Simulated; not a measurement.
Saddle point of CH₄Cl₂Ge, singlet (GeCl₂ + CH₄ → CH₃ClGe ([CH3][Ge][Cl]) + HCl; bonds formed: Ge1–C5, Cl2–H4; bonds broken: Ge1–Cl2, H4–C5), PBE0-D4/def2-TZVP structure:

```xyz
8
angstrom
Ge 0.9919 -1.1429 0.1262
Cl -1.2204 -1.3762 1.3998
Cl 0.1998 -1.7753 -1.8320
H -0.6898 -0.2138 0.6763
C 0.1957 0.8416 -0.0081
H 0.8389 1.0848 -0.8613
H 0.4931 1.4534 0.8447
H -0.8092 1.1284 -0.3458
```

Energies are electronic, without zero-point energy. Barriers and step energies count from the start structure reached by relaxing down the imaginary mode; all methods use the PBE0-D4 structures, on which another method's saddle can fall below an end. Program: an electronic-structure code. Basis: def2-TZVPP, with def2-QZVPP for the basis limit. Cores are frozen in the correlated methods. Filled d shells of the heavier atoms are correlated. The def2 sets are not built for correlating such inner shells, so the correlated values are less sure here. B3LYP uses VWN-RPA correlation. Extrapolation: Hartree–Fock as exp(−7.88 √X), correlation as X^−2.97.

```csv
method,barrier (eV),step energy (eV)
SPW92,1.274,1.155
PBE-D4,1.642,1.346
BLYP-D4,?,1.433
r2SCAN-D4,1.742,1.385
B97M-V,1.985,1.446
PBE0-D4,1.767,1.340
B3LYP-D4,1.973,1.427
r2SCAN0-D4,1.834,1.373
BHLYP-D4,2.152,1.434
CAM-B3LYP-D4,2.003,1.388
wB97X-V,1.969,1.349
wB97M-V,?,1.343
B2PLYP,1.999,1.429
PBE-QIDH,1.854,1.328
RPA on PBE,1.956,1.320
HF,2.675,1.583
MP2,?,1.309
CCSD,2.068,1.328
CCSD(T),1.954,1.314
```

**Question.** Fill in the withheld barriers. (To be estimated.)

**Answer.** The calculation gives: wB97M-V 1.936; BLYP-D4 1.888; MP2 1.850 eV. Each is the energy of the saddle less that of the start structure, by the same method.

For comparison, the barrier by CCSD(T) at an estimated basis limit (MP2 extrapolated from triple and quadruple zeta, plus CCSD(T) − MP2 in triple zeta) is 1.931 eV.

No T1 diagnostic of these runs exceeds 0.012.

Labels in which every atom is bracketed show which atoms are joined, not bond orders.

For scale, one of the runs: CCSD(T)/def2-TZVPP, 219 basis functions, launched by `dft run in.yaml --threads 4 --pin off --events-out ev --progress --plain --max-ram 9574MiB`. Time: 100 s of wall clock on 4 CPU threads of an Arm Neoverse V1; the host was shared. Peak host memory: 3.2 GiB.
